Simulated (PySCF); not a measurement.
# Si3GeH12N2

The system: Si3GeH12N2, a small molecule; neutral, singlet. The structure, one conformer, was relaxed in the gas phase by PBE0-D3(BJ)/def2-SVP. No frequency run checks that it is a minimum.

SMILES: [SiH3][NH][GeH]([SiH3])[NH][SiH3]

```xyz
18

Ge   -0.071    0.545    0.682
Si   -2.454    0.440    0.725
N     0.390    1.345   -0.916
Si    1.966    1.929   -1.358
N     0.633   -1.149    0.882
Si    0.024   -2.619    0.195
H     0.584    1.390    1.790
H    -2.969    0.100   -0.637
H    -2.925   -0.583    1.705
H    -2.991    1.780    1.114
H    -0.262    1.165   -1.675
H     2.718    2.140   -0.083
H     1.882    3.224   -2.104
H     2.750    0.980   -2.214
H     1.565   -1.169    1.289
H    -0.001   -3.735    1.192
H     0.793   -3.109   -0.995
H    -1.376   -2.325   -0.247
```
Atom numbers follow the order of the file, from 1.

Shieldings: GIAO PBE0/pcSseg-1. Shifts are against computed references at the same level: H TMS (σ 31.27 ppm), Si TMS (σ 352.0 ppm). Core levels by delta-SCF with SCAN, pcX-2 on the ionised atom and pcseg-1 elsewhere, spin-free X2C (2p3/2 is the spin-free 2p value less a third of a first-order spin-orbit splitting); from the vacuum level, for chosen atoms.

Task: Give the NMR and core-level values of the distinct atoms.

Result: 
```json
{"atoms": "Ge1", "bonded to": "2 N + 1 Si + 1 H", "σ (ppm)": "1343.3", "δ (ppm)": "-", "core level (eV)": "-"}
{"atoms": "Si2", "bonded to": "1 Ge + 3 H", "σ (ppm)": "451.3", "δ (ppm)": "-99.3", "core level (eV)": "2p3/2 106.61"}
{"atoms": "N3", "bonded to": "1 Ge + 1 Si + 1 H", "σ (ppm)": "232.3", "δ (ppm)": "-", "core level (eV)": "1s 403.71"}
{"atoms": "Si4", "bonded to": "1 N + 3 H", "σ (ppm)": "401.9", "δ (ppm)": "-49.9", "core level (eV)": "2p3/2 106.74"}
{"atoms": "N5", "bonded to": "1 Ge + 1 Si + 1 H", "σ (ppm)": "235.7", "δ (ppm)": "-", "core level (eV)": "1s 403.73"}
{"atoms": "Si6", "bonded to": "1 N + 3 H", "σ (ppm)": "404.2", "δ (ppm)": "-52.2", "core level (eV)": "2p3/2 106.81"}
{"atoms": "H7", "bonded to": "1 Ge", "σ (ppm)": "26.07", "δ (ppm)": "5.19", "core level (eV)": "-"}
{"atoms": "H8 H9 H10", "bonded to": "1 Si", "σ (ppm)": "27.56", "δ (ppm)": "3.71", "core level (eV)": "-"}
{"atoms": "H11", "bonded to": "1 N", "σ (ppm)": "31.29", "δ (ppm)": "-0.02", "core level (eV)": "-"}
{"atoms": "H12 H13 H14", "bonded to": "1 Si", "σ (ppm)": "26.55", "δ (ppm)": "4.72", "core level (eV)": "-"}
{"atoms": "H15", "bonded to": "1 N", "σ (ppm)": "30.99", "δ (ppm)": "0.28", "core level (eV)": "-"}
{"atoms": "H16 H17 H18", "bonded to": "1 Si", "σ (ppm)": "26.58", "δ (ppm)": "4.69", "core level (eV)": "-"}
```

Values are those of this one static structure, with the three H of a rotating XH3 group averaged; atoms that internal rotation interchanges would show their mean in an NMR spectrum.

Task: By CAM-B3LYP/def2-SVPD (TDDFT singlets, Tamm-Dancoff triplets, ionisation by delta-SCF), where does absorption start, and what does vertical ionisation take?

Result: The lowest singlet lies at 6.01 eV (f 0.014), the strongest of the first 6 at 7.05 eV (f 0.058), the lowest triplet at 5.63 eV; vertical ionisation takes 9.05 eV.

Shieldings and excitations lack spin-orbit coupling, which matters at and next to atoms heavier than Zn.

The 3 runs behind this took 7.3 min in all, one thread each of Arm Neoverse V1 on a shared host, launched as `OMP_NUM_THREADS=1 python cluster_run.py task.json out`.
